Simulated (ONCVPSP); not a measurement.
**Plane-wave convergence, ONCV potential for uranium**

- Element: uranium (U)
- Generator: ONCVPSP 4.0.1
- Type: optimised norm-conserving Vanderbilt (ONCV)
- Functional: PBE
- Relativity: fully relativistic
- Frozen core: [Xe] 4f14 5d10
- Valence charge: 14
- Reference configuration: 5f3 6s2 6p6 6d1 7s1 7p1
- Partial waves: 6s+7s: rc 2.45 bohr, ncon 4, nbas 8, qcut 5 1/bohr, 3 projectors, debl 1 Ha; 6p+7p: rc 2.70 bohr, ncon 4, nbas 8, qcut 4.7 1/bohr, 3 projectors, debl 1.5 Ha; 6d: rc 4.00 bohr, ncon 4, nbas 9, qcut 4.8 1/bohr, 2 projectors, debl 1.5 Ha; 5f: rc 1.75 bohr, ncon 4, nbas 8, qcut 10 1/bohr, 3 projectors, debl 0.7 Ha
- Local potential: polynomial inside 1.30 bohr (lpopt 1, dvloc0 1 Ha)
- Core correction: none

Open shells are filled in proportion to 2j + 1.

Task: For each optimised wave give the share of its norm inside rc, the residual kinetic energy above qcut (Ha) and the cutoffs (Ha) for errors of 10, 1, 0.1 and 0.01 mHa per electron.

Result:

```
               wave  norm inside rc  residual KE  10 mHa  1 mHa  0.1 mHa  0.01 mHa
                 6s           0.967      3.4e-06     6.3    8.7     10.5      11.9
                 7s           0.096      6.8e-06     5.1    8.4     10.6      12.2
      s projector 3           0.177      4.1e-05     7.3   10.1     11.8      16.6
           6p j=3/2           0.896      3.6e-06     3.2    5.9      8.6      10.5
           7p j=3/2           0.035      1.8e-06     2.2    3.6      7.5       9.7
p projector 3 j=3/2           0.230      2.2e-04     4.4    9.1     12.3      25.6
           6p j=1/2           0.957      5.5e-07     4.6    5.9      7.0       7.9
           7p j=1/2           0.053      2.2e-06     3.2    4.7      5.8       8.8
p projector 3 j=1/2           0.278      1.8e-04     4.7    5.9     12.1      26.3
           6d j=5/2           0.762      2.5e-10     3.4    4.8      6.2       7.3
d projector 2 j=5/2           0.250      3.4e-09     4.4    5.6      6.7       7.5
           6d j=3/2           0.808      2.6e-10     3.7    5.2      6.5       7.7
d projector 2 j=3/2           0.250      3.4e-09     4.6    6.0      7.1       8.2
           5f j=7/2           0.714      8.5e-07    31.5   37.6     42.3      46.2
f projector 2 j=7/2           0.092      4.4e-07    27.6   35.0     40.8      45.2
f projector 3 j=7/2           0.072      1.3e-06    28.9   36.5     42.2      46.6
           5f j=5/2           0.738      9.5e-07    31.9   37.9     42.5      46.4
f projector 2 j=5/2           0.087      4.9e-07    27.9   35.2     41.0      45.4
f projector 3 j=5/2           0.070      1.4e-06    29.2   36.7     42.4      46.8
```

The occupied waves need 38 Ha and 43 Ha for 1 and 0.1 mHa. Note: no bound ghost flagged; GHOST(+) flagged for s at 46.9 eV, d5/2 at 94.7 eV, p3/2 at 122.4 eV, p1/2 at 148.4 eV. 1 of 4 tests not solved or not reliable.

The ONCVPSP run behind this took 17 s (wall time) on one thread (processor not recorded).
